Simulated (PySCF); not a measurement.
One ligand Y is varied and pulled off as a radical: Zn(CH3)1–Y. Gas-phase values, no solvent. One relaxed conformer stands for each flexible species; it need not be the lowest. Multiplicities are imposed; where one is given, others were not computed. Strings in code marks are SMILES.

Level of theory: TPSSh-D3(BJ)/def2-TZVP // PBE-D3(BJ)/def2-SVP run with PySCF. All candidates: neutral, multiplicity 1. 

```
Property          Value
-------------  --------
HOMO           -7.89 eV
HOMO–LUMO gap   7.03 eV
LUMO           -0.87 eV
```

Identify which member has these values.
A. [Zn(CH3)2]
B. [Zn(CH3)(Br)]
C. [Zn(CH3)(Cl)]
D. [Zn(CH3)(OCH3)]

C, [Zn(CH3)(Cl)]. The others give [Zn(CH3)(Br)]: -7.48 eV, 6.52 eV, -0.95 eV; [Zn(CH3)(OCH3)]: -6.30 eV, 5.66 eV, -0.64 eV; [Zn(CH3)2]: -6.51 eV, 6.42 eV, -0.09 eV
